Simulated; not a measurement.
Species: neutral flerovium. Configuration: [Rn] 5f14 6d10 7s2 7p2 (a chosen configuration; the ground configuration is not known). Method: scalar-relativistic Kohn-Sham, BP86, spin-polarised, spherical densities, point nucleus; open shells are filled with parallel spins first (spin-orbit coupling, left out, can overturn this in heavy ions); computed with a radial shooting solver on a logarithmic mesh with Libxc functionals.

Unscreened Slater integrals over Kohn-Sham orbitals (eV). They are taken over the spin-up orbitals.

| integral | value |
|---|---|
| F0(7p,7p) | 6.9526 |
| F2(7p,7p) | 3.6969 |
| F0(7p,7s) | 8.2732 |
| G1(7p,7s) | 3.6748 |
| F0(7p,6d) | 8.6825 |
| F2(7p,6d) | 2.7182 |
| G1(7p,6d) | 1.2318 |
| G3(7p,6d) | 0.95307 |
| F0(7p,6p) | 8.9338 |
| F2(7p,6p) | 1.8308 |
| G0(7p,6p) | 0.25303 |
| G2(7p,6p) | 0.35134 |
| F0(7s,7s) | 11.342 |
| F0(7s,6d) | 12.834 |
| G2(7s,6d) | 4.4364 |
| F0(7s,6p) | 13.763 |
| G1(7s,6p) | 1.6756 |
| F0(6d,6d) | 15.831 |
| F2(6d,6d) | 8.4114 |
| F4(6d,6d) | 5.6482 |
| F0(6d,6p) | 18.109 |
| F2(6d,6p) | 8.9539 |
| G1(6d,6p) | 10.093 |
| G3(6d,6p) | 6.3784 |
| F0(6p,6p) | 22.116 |
| F2(6p,6p) | 12.129 |

Derived for the open shells (J is the average intra-shell exchange parameter used in DFT+U). 7p: J = F2/5 = 0.7394 eV.

Timing: the calculation behind this took 0.48 s (wall time) on one thread (processor not recorded).
